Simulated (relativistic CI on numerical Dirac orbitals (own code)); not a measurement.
Slater and spin-orbit integrals, Rg64+

Computed by Dirac-Coulomb-Breit CI, separate exchange-only KLI orbitals for each configuration, a model potential for QED, unscaled Slater integrals (own radial code, finite nucleus).

Slater integrals F^k, G^k are unscaled and averaged over j, outside the closed core [Ar] 3d10; ζ comes from projecting the Hamiltonian with its Breit term on Σ l·s of the shell.

- 4s2 4p6 4d10 4f: ζ(4f) = 102210 cm⁻¹; <r>(4f) = 0.2237, <r^2>(4f) = 0.05654 (bohr units).
- 4s2 4p6 4d9 4f2: ζ(4d) = 454530, F^2(4f,4f) = 479480, F^4(4f,4f) = 315780, F^6(4f,4f) = 232030, F^2(4d,4f) = 410910, F^4(4d,4f) = 265770, G^1(4d,4f) = 396150, G^3(4d,4f) = 280210, G^5(4d,4f) = 208030, ζ(4f) = 101670 cm⁻¹; <r>(4d) = 0.2445, <r^2>(4d) = 0.06857, <r>(4f) = 0.224, <r^2>(4f) = 0.05666 (bohr units).
- 4s2 4p5 4d10 4f2: ζ(4p) = 4.3762e+06, F^2(4f,4f) = 479500, F^4(4f,4f) = 315780, F^6(4f,4f) = 232030, F^2(4p,4f) = 420720, G^2(4p,4f) = 323460, G^4(4p,4f) = 239690, ζ(4f) = 101440 cm⁻¹; <r>(4p) = 0.2398, <r^2>(4p) = 0.06575, <r>(4f) = 0.224, <r^2>(4f) = 0.05666 (bohr units).

Averages of the first 10 configurations, taken without configuration mixing, which lowers the lowest level and can move excited configurations by several eV; other configurations of the list can lie among them:

```tsv
Configuration	Parity	States	Average energy above the lowest level (eV)
4s2 4p6 4d10 4f	odd	14	26.2
4s2 4p6 4d9 4f2	even	910	504.7
4s2 4p5 4d10 4f2	odd	546	1219.6
4s2 4p6 4d10 5s	even	2	801.2
4s2 4p4 4d10 4f3	odd	5460	2414.9
4s2 4p6 4d10 5p	odd	6	1140.1
4s 4p6 4d10 4f2	even	182	1999.9
4s2 4p6 4d9 4f 5s	odd	280	1274.0
4s2 4p6 4d8 4f2 5s	even	8190	1751.6
4s2 4p6 4d10 5d	even	10	1455.0
```

Run time: the run behind this needed 2.5 s of wall time on one thread (processor not recorded).
